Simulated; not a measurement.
At, 85 electrons, occupied as [Xe] 4f14 5d10 6p5 7s2 (not the ground configuration). Calculated with a radial shooting solver on a logarithmic mesh with Libxc functionals: Dirac Kohn-Sham, exchange-only PBE, spin-unpolarised, spherical densities, point nucleus; open shells fill j = l - 1/2 first. Some entries of the table are withheld. Estimate them.

| orbital | occ. | eigenvalue (Ry) | <r^2> (bohr^2) |
|---|---|---|---|
| 1s1/2 | 2 | -7038.958 | 0.0003248 |
| 2s1/2 | 2 | -1275.424 | 0.004850 |
| 2p1/2 | 2 | (1) | 0.003395 |
| 2p3/2 | 4 | (2) | 0.004571 |
| 3s1/2 | 2 | -311.6513 | 0.03139 |
| 3p1/2 | 2 | -289.4656 | 0.02843 |
| 3p3/2 | 4 | -246.3706 | 0.03470 |
| 3d3/2 | 4 | -210.3692 | 0.02633 |
| 3d5/2 | 6 | -201.3101 | 0.02801 |
| 4s1/2 | 2 | -73.91630 | (3) |
| 4p1/2 | 2 | -64.19312 | 0.1503 |
| 4p3/2 | 4 | -53.42935 | 0.1803 |
| 4d3/2 | 4 | -37.70417 | 0.1847 |
| 4d5/2 | 6 | -35.69786 | 0.1948 |
| 4f5/2 | 6 | -15.20514 | 0.2045 |
| 4f7/2 | 8 | -14.72781 | 0.2102 |
| 5s1/2 | 2 | -14.35971 | 0.6968 |
| 5p1/2 | 2 | -10.88763 | 0.7830 |
| 5p3/2 | 4 | -8.69060 | 0.9510 |
| 5d3/2 | 4 | (4) | 1.372 |
| 5d5/2 | 6 | (5) | 1.463 |
| 6s1/2 | 0 | -1.96211 | 3.952 |
| 6p1/2 | 2 | -1.12441 | 5.395 |
| 6p3/2 | 3 | -0.84503 | 6.853 |
| 7s1/2 | 2 | -0.18290 | (6) |
| 6d3/2 | 0 | (7) | (8) |
| 6d5/2 | 0 | (9) | (10) |

Answer. 
(1) 2p1/2 eigenvalue (Ry): -1226.308
(2) 2p3/2 eigenvalue (Ry): -1035.145
(3) 4s1/2 <r^2> (bohr^2): 0.1489
(4) 5d3/2 eigenvalue (Ry): -3.75218
(5) 5d5/2 eigenvalue (Ry): -3.46056
(6) 7s1/2 <r^2> (bohr^2): 31.99
(7) 6d3/2 eigenvalue (Ry): -0.06212
(8) 6d3/2 <r^2> (bohr^2): 31.79
(9) 6d5/2 eigenvalue (Ry): -0.05183
(10) 6d5/2 <r^2> (bohr^2): 36.54

Time and hardware: the calculation behind this took 0.18 s (wall time) on one thread (processor not recorded).
